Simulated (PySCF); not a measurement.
## Bonding in `C#CC(C)(C)S(=O)(=O)[O-]`

Species: C₅H₇O₃S (charge -1).
Numbering: `[CH:1]#[C:2][C:3]([CH3:4])([CH3:5])[S:6](=[O:7])(=[O:8])[O-:9]` (hydrogens: H10 on C1; H11, H12, H13 on C4; H14, H15, H16 on C5)

Geometry (GFN2-xTB, Å), atoms numbered from 1 in this order:
```xyz
16
C5H7O3S angstrom
C      2.040    1.709   -0.116
C      1.174    0.879   -0.078
C      0.151   -0.113   -0.025
C     -0.020   -0.869   -1.327
C      0.251   -1.007    1.194
S     -1.472    0.802    0.198
O     -1.605    1.650   -0.982
O     -1.336    1.536    1.451
O     -2.458   -0.278    0.257
H      2.752    2.479   -0.140
H     -0.921   -1.474   -1.244
H     -0.168   -0.152   -2.132
H      0.839   -1.506   -1.553
H      1.126   -1.662    1.159
H      0.296   -0.382    2.083
H     -0.657   -1.604    1.244
```

Bond orders from the PBE0/pcSseg-1 density (PySCF). Isolated species at its GFN2-xTB geometry, gas phase. The pcSseg-1 basis has no diffuse functions, a weakness for an anion.

**Question.** Where do the orders between heavy atoms depart from those drawn in the SMILES?

**Answer.** The largest departure is 0.598, at S6–O9 (drawn single, 1.598). Drawn single, order above 1.12: S6–O9 (1.598). Drawn single, order below 0.88: C2–C3 (0.864) and C3–S6 (0.783). Drawn double or triple, more than 0.30 short of the drawn order: C1–C2 (2.482), S6–O7 (1.654) and S6–O8 (1.655). The SMILES, with its formal charges, is one Lewis structure only.

**Question.** Set the Mayer orders of the bonds between heavy atoms beside their lengths.

**Answer.** 
| bond | drawn as | length (Å) | Mayer order |
| --- | --- | --- | --- |
| C1–C2 | triple | 1.200 | 2.482 |
| C2–C3 | single | 1.426 | 0.864 |
| C3–C4 | single | 1.515 | 1.010 |
| C3–C5 | single | 1.515 | 1.010 |
| C3–S6 | single | 1.877 | 0.783 |
| S6–O7 | double | 1.459 | 1.654 |
| S6–O8 | double | 1.458 | 1.655 |
| S6–O9 | single | 1.463 | 1.598 |

Bonds between the same two heavy elements. C–C: lowest C2–C3 (0.864, 1.426 Å), highest C1–C2 (2.482, 1.200 Å); in 2 of the 6 pairs the longer bond (by over 0.003 Å) has the higher order (by 0.02 or more). O–S: lowest S6–O9 (1.598, 1.463 Å), highest S6–O8 and S6–O7 (1.655, 1.458 Å). Bonds named together lie within 0.004.

**Question.** And the bonds to hydrogen?

**Answer.** C–H: 0.95 to 1.16 (7 bonds).

**Question.** Sum the orders of all bonds at each heavy atom with more than one neighbour and set the sums beside the valence in the SMILES.

**Answer.** C1 3.637 (drawn 4), C2 3.346 (drawn 4), C3 3.667 (drawn 4), C4 3.878 (drawn 4), C5 3.879 (drawn 4), S6 5.690 (drawn 6). Orders between atoms that aren't bonded are not in these sums.

The Mayer order sums products of elements of PS (density times overlap matrix) between the two atoms' basis functions, so it depends on the basis set.

The PBE0/pcSseg-1 NMR shielding run behind this (16 atoms in its input) took 40 s on one thread of Arm Neoverse V1, with a peak memory of 0.86 GiB. The host was shared, so the time is rough.
